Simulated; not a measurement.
C₃H₄OTe (`[TeH]C1=CCO1`). The species carries charge 0 and has multiplicity 1. Te takes the def2 core potential.

```csv
atom,x (Å),y (Å),z (Å)
Te1,2.3812,0.0770,1.2657
C2,0.5745,0.0489,0.2328
C3,0.0818,-0.5150,-0.8751
C4,-1.1572,0.2899,-0.6200
O5,-0.5098,0.8354,0.5717
H6,1.6590,-0.3417,2.6996
H7,0.4123,-1.2329,-1.6045
H8,-1.3806,1.0987,-1.3187
H9,-2.0613,-0.2604,-0.3515
```

Q: What are the harmonic wavenumbers in cm⁻¹ at PBE0-D4/def2-TZVP (finite differences of forces, unscaled)? (Best estimate.)

A: Computed: 115, 182, 231, 327, 518, 688, 699, 935, 939, 968, 992, 1120, 1126, 1203, 1292, 1473, 1625, 2145, 3077, 3139, 3307.

Q: Is this a minimum?

A: Yes, all 21 modes are real.

Q: Give the ideal-gas thermochemistry at 298.15 K and 1 bar (rigid rotor, harmonic oscillator; point group C1, symmetry number 1).

A: Zero-point energy 156.1 kJ/mol; H(298) − E = 173.6 kJ/mol; entropy 331.6 J/(mol·K), of which translation 173.9, rotation 113.7, vibration 44.0; G(298) − E = 74.8 kJ/mol.

Wall-clock times of runs on this molecule (9 atoms): PBE0-D4/def2-TZVP relaxation, 31 s; PBE0-D4/def2-TZVP vibrational analysis, 1.8 min. They ran on 4 threads of Arm Neoverse V2. The hosts were shared, so the times are rough. The program was a development build.
